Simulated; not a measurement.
`C[SiH2]BN` + `[F][GeH2][F]` → `NBF` + `C[SiH2][GeH2][F]`  (redistribution)

Program: an electronic-structure code. Geometries: PBE0-D4/def2-TZVP. ΔE: electronic, gas phase. CCSD(T)/CBS adds triple-zeta CCSD(T) − MP2 to the extrapolated MP2 energy (def2 sets, frozen cores). This one scheme is used for every species. DFT in def2-TZVPP. B3LYP here is the variant with VWN-RPA as its local correlation; programs differ in this. HSE06 is defined as in plane-wave codes. For Ge outer-core shells are correlated without core-valence functions, which leaves a few kJ/mol of doubt a bond. Scalar relativity is left out up to krypton. One conformer a species, not always the lowest.

`C[SiH2]BN`:

```xyz
12

C     1.882    0.048    0.735
Si    0.601   -0.011   -0.642
B    -1.246    0.486   -0.001
N    -2.323   -0.366   -0.195
H     1.632   -0.659    1.529
H     2.877   -0.200    0.360
H     1.924    1.047    1.176
H     0.596   -1.382   -1.245
H     1.028    0.922   -1.730
H    -1.465    1.523    0.565
H    -3.260   -0.152    0.106
H    -2.246   -1.257   -0.657
```

`[F][GeH2][F]`:

Cartesian coordinates in Å:
```
F 1.542 -0.125 -0.599
Ge -0.081 0.061 -0.046
F -0.182 -0.909 1.376
H -1.007 -0.547 -1.097
H -0.272 1.520 0.366
```

`NBF`:

```xyz
6

N    -0.086   -0.403   -0.601
B     0.124    0.370    0.535
F    -0.908    0.636    1.343
H     0.654   -0.632   -1.239
H    -0.986   -0.777   -0.849
H     1.203    0.805    0.811
```

`C[SiH2][GeH2][F]`:

Cartesian coordinates in Å:
```
C 1.644 -0.394 0.382
Si 0.388 0.477 -0.698
Ge -1.809 0.122 0.162
F -1.952 -1.615 0.382
H 1.418 -1.461 0.439
H 1.633 0.012 1.396
H 2.651 -0.275 -0.024
H 0.426 -0.037 -2.093
H 0.627 1.947 -0.738
H -2.057 0.716 1.563
H -2.969 0.509 -0.773
```

```csv
level,ΔE (kJ/mol),difference from CCSD(T)/CBS
LDA (SPW92),-109.0,-8.7
PBE-D4,-101.5,-1.2
revPBE-D4,-97.6,2.7
BLYP-D4,-101.7,-1.4
r2SCAN-D4,-102.1,-1.8
B97M-V,-98.7,1.6
PBE0-D4,-104.1,-3.8
B3LYP-D4,-104.5,-4.2
r2SCANh-D4,-103.4,-3.1
HSE06-D4,-104.2,-3.9
BHLYP-D4,-107.3,-7.0
CAM-B3LYP-D4,-103.4,-3.1
ωB97X-V,-96.8,3.5
ωB97M-V,-101.8,-1.5
B2PLYP,-100.1,0.2
PBE,-100.9,-0.6
revPBE,-98.5,1.8
BLYP,-101.0,-0.7
r2SCAN,-102.0,-1.7
PBE0,-103.5,-3.2
B3LYP,-103.6,-3.3
r2SCANh,-103.3,-3.0
r2SCAN0,-105.0,-4.7
HSE06,-103.6,-3.3
BHLYP,-105.2,-4.9
LC-ωPBE,-98.6,1.7
RPA@PBE/def2-TZVPP,-93.3,7.0
HF/def2-SVP,-111.5,-11.2
CCSD/def2-SVP,-100.2,0.1
CCSD(T)/def2-SVP,-99.0,1.3
HF/def2-TZVPP,-102.7,-2.4
MP2/def2-TZVPP,-96.9,3.4
SCS-MP2/def2-TZVPP,-93.9,6.4
CCSD/def2-TZVPP,-98.5,1.8
HF/def2-QZVPP,-100.4,-0.1
MP2/def2-QZVPP,-98.2,2.1
SCS-MP2/def2-QZVPP,-94.6,5.7
HF/CBS(def2),-100.0,0.3
MP2/CBS(def2),-100.5,-0.2
CCSD/CBS(def2),-102.1,-1.8
CCSD(T)/CBS,-100.3,0
```

(1) What do rigid-rotor, harmonic-oscillator terms from PBE0-D4/def2-TZVP frequencies (298.15 K, 1 bar) make of the CCSD(T)/CBS value? (Best estimate.)

Largest T1 diagnostic among the species: 0.012.

Results:

(1) The calculation gave: ΔZPE = -0.1 kJ/mol, ΔH = -99.5 kJ/mol, ΔS = 10 J/(mol·K), ΔG = -102.6 kJ/mol. Modes under 50 cm⁻¹ make the entropy rough.

Leaving LDA and LC-ωPBE aside and taking each functional with its dispersion term where it has one, the values spread over 10.6 kJ/mol, from BHLYP-D4 to ωB97X-V. LDA lies −8.1 kJ/mol from PBE without D4. In def2-TZVPP, CCSD(T) changes the Hartree–Fock value by +6.0 kJ/mol (the triples alone add +1.7 kJ/mol) and MP2 changes it by +5.8 kJ/mol. From BLYP to BHLYP (50 % exact exchange), in def2-TZVPP and without D4, ΔE moves by −4.2 kJ/mol.

CCSD(T)/CBS has its own doubt, a few kJ/mol and more with outer-core shells, so smaller differences from it don't rank the levels.

Wall times of runs on species here (5 to 12 atoms): HSE06-D4/def2-TZVPP single point (2 runs), 0.55 to 1.8 s each on 2 threads; PBE0-D4/def2-TZVPP single point (4 runs), 0.45 to 4.2 s each on 2 to 4 threads; LC-wPBE/def2-TZVPP single point (2 runs), 2.8 to 3.8 s each on 2 to 4 threads; r2SCANh-D4/def2-TZVPP single point (4 runs), 0.7 to 7 s each on 2 to 4 threads; MP2/def2-QZVPP single point (3 runs), 7 to 35 s each on 2 to 4 threads; CCSD(T)/def2-QZVPP single point, 2.8 min on 2 threads. The processor was Arm Neoverse V2 (where recorded). Some hosts were shared, and the program was a development build.
